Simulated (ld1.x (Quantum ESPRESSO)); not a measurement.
# Transferability test, ultrasoft potential for Ge

| Quantity | Value |
| --- | --- |
| Element | germanium (Ge) |
| Generator | ld1.x (Quantum ESPRESSO) 7.5 |
| Type | ultrasoft |
| Functional | PW91 |
| Relativity | fully relativistic |
| Frozen core | [Ar] |
| Valence charge | 14 |
| Reference configuration | 3d10 4s2 4p0 (charge +2) |
| Partial waves | 4s (bound): rcut 1.40, rcutus 1.90 bohr; 4s channel at -0.3 Ry: rcut 1.40, rcutus 1.90 bohr; 4p (bound, empty): rcut 2.00, rcutus 2.15 bohr; 4p channel at 3.55 Ry: rcut 2.00, rcutus 2.15 bohr; 3d (bound): rcut 1.00, rcutus 1.05 bohr; 3d channel at -0.4 Ry: rcut 1.00, rcutus 1.05 bohr |
| Local potential | all-electron potential smoothed inside 2.00 bohr (lloc = -1) |
| Core correction | Bessel-smoothed model core inside 0.50 bohr |
| Augmentation charge | PSQ, radius 0.75 bohr |

Open shells are filled in proportion to 2j + 1 (rel_dist='average').

Energies are relative to the spin-unpolarised reference configuration 3d10 4s2 4p0; without spin polarisation the order of configurations can differ from experiment.

```
valence configuration  charge  ΔE all-electron (eV)  error AE − PS (meV)
         3d10 4s2 4p2       0               -23.032                 -1.7
         3d10 4s2 4p1      +1               -15.527                 -1.2
         3d10 4s1 4p0      +3                34.901                 -2.4
         3d10 4s0 4p4       0                -6.786                  -13
          3d9 4s2 4p2      +1                15.745                 -211
          3d9 4s2 4p3       0                 6.628                 -197
         3d10 4s1 4p2      +1                -6.787                 -5.0
```

The run behind this needed 1.9 s (wall time) on one thread (processor not recorded).
